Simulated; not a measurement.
Reactions of `C=C=C[SiH](C)F`.

Isolated molecules relaxed with PBE0-D4/def2-TZVP; ΔE leaves out vibrations. CBS: MP2 limit from def2 TZ/QZ plus the TZ coupled-cluster correction, frozen cores. This one scheme is used for every species. For Br outer-core shells are correlated without core-valence functions, which leaves a few kJ/mol of doubt a bond. Scalar relativity is left out up to krypton. One conformer a species, not always the lowest.

(1) Order these by ΔE at CCSD(T)/CBS, lowest first. (Best estimate.)
A. `C=C=C[SiH](C)F` + `COB[SiH3]` → `C[SiH](F)B[SiH3]` + `C=C=COC`
B. `C=C=C[SiH](C)F` + H₂ → `C[SiH2]F` + `C=C=C`
C. `C=C=C[SiH](C)F` → `C=C1C[SiH]1CF`
D. `C=C=C[SiH](C)F` + HBr → `C[SiH](F)Br` + `C=C=C`
E. `C=C=C[SiH](C)F` + `N[SiH](Cl)Cl` → `C[SiH](F)N[SiH](Cl)Cl` + `C=C=C`
F. `C=C=C[SiH](C)F` + `CCN[SiH3]` → `C[SiH](F)N[SiH3]` + `C=C=CCC`
G. `C=C=C[SiH](C)F` → `C[Si]F` + `C=C=C`
H. `C=C=C[SiH](C)F` + H₂ → `C=C=C[SiH2]C` + H–F

Largest T1 diagnostic: 0.014, for `COB[SiH3]`.

Answers

(1) F (-23.8 kcal/mol), D (-19.9 kcal/mol), E (-13.8 kcal/mol), B (+1.1 kcal/mol), H (+29.6 kcal/mol), G (+52.5 kcal/mol), A (+60.6 kcal/mol), C (+72.8 kcal/mol).

Wall times of runs on species here: PBE0-D4/def2-TZVP vibrational analysis (12 runs), 0.15 s to 5 min each. They ran on 2 to 4 threads of various AMD EPYC, Arm Neoverse and Intel Xeon processors (where recorded). Some shared hosts; development build.
